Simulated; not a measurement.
All-electron atom: Ga IX in [Ar] 3d5 (the NIST ground configuration).

All-electron calculation, scalar-relativistic Kohn-Sham, revPBE, spin-polarised, spherical densities, finite nucleus; open shells are filled with parallel spins first; Fermi nuclear charge, rms radius 3.9973 fm. Program: a radial shooting solver on a logarithmic mesh with Libxc functionals.

Energy parts (eV):
total: -52268.972
kinetic: 53178.590
electron-nucleus: -121614.012
Hartree: 18072.026
exchange-correlation: -1905.576

Orbitals (lengths in bohr, moments of r in powers of bohr):
| orbital | occ. | eigenvalue (eV) | <r> | <r^4> |
|---|---|---|---|---|
| 1s down | 1 | -10420.97 | 0.04860 | 0.00002600 |
| 1s up | 1 | -10420.96 | 0.04860 | 0.00002600 |
| 2s up | 1 | -1458.709 | 0.2178 | 0.005424 |
| 2s down | 1 | -1453.517 | 0.2173 | 0.005366 |
| 2p up | 3 | -1294.284 | 0.1909 | 0.004005 |
| 2p down | 3 | -1290.431 | 0.1903 | 0.003948 |
| 3s up | 1 | -327.3411 | 0.6178 | 0.2947 |
| 3s down | 1 | -318.6645 | 0.6217 | 0.3035 |
| 3p up | 3 | -276.6464 | 0.6268 | 0.3378 |
| 3p down | 3 | -267.9905 | 0.6323 | 0.3522 |
| 3d up | 5 | -194.6721 | 0.6234 | 0.4126 |
| 3d down | 0 | -185.4894 | 0.6351 | 0.4534 |

The highest occupied level is 3d up at -194.67 eV. The density falls to 0.001 e/bohr^3 at r = 1.87 bohr. The spin density at the nucleus is -2.599 e/bohr^3 (1s -0.122, 2s -7.104, 3s 4.627). Spin moment in Bohr magnetons: 5. For comparison, the ionisation energy in NIST's Atomic Spectra Database is 211 eV (theoretical). In exact Kohn-Sham theory the highest level is minus the ionisation energy, but local and semilocal functionals leave it too shallow, through self-interaction and a potential that decays too fast; potentials with the right tail come closer.

Time and hardware: the calculation behind this took 0.18 s on one thread (processor not recorded).
